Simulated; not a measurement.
Species: C₅H₅O₂ (charge +1, singlet). It need not be the lowest isomer of its formula. 
Geometry from a B3LYP-D3(BJ)/def2-TZVP optimisation:
SMILES: C(c1ccco1)=[OH+]
```xyz
12

C     -1.9473     0.2632     0.2470
C     -1.6262    -1.0869     0.2752
O     -0.3286    -1.2858     0.1118
C      0.2521    -0.0375    -0.0318
C     -0.7510     0.9391     0.0511
C      1.6095    -0.0052    -0.2154
O      2.2268     1.1296    -0.3579
H     -2.9330     0.6827     0.3569
H     -2.2343    -1.9692     0.4032
H     -0.5967     2.0035    -0.0257
H      2.1713    -0.9353    -0.2416
H      3.1845     1.0320    -0.4810
```
Charge +1, spin multiplicity 1.

Basis-set convergence of Hartree-Fock and CCSD(T) correlation energies (hartree) with the program. Valence correlation only, unless marked. No spin-orbit coupling. Non-relativistic.

The Hartree-Fock reference is unstable (checked in the largest basis), which strains HF and MP2. 

| basis | functions | E(HF) | E(corr, CCSD(T)) |
|---|---|---|---|
| cc-pVDZ | 123 | -341.72561 | -1.07185 |
| cc-pVTZ | 280 | -341.82159 | -1.30810 |
| cc-pVQZ | 535 | -341.84452 | -1.38447 |

Extrapolating the two largest sets (X = 3 and 4) as X^-3: E(corr) = (64·(-1.38447) - 27·(-1.30810))/37 = -1.4402 Eh, an estimate of the basis-set limit. The largest set recovers 96.1 % of it, the smallest 74.4 %.
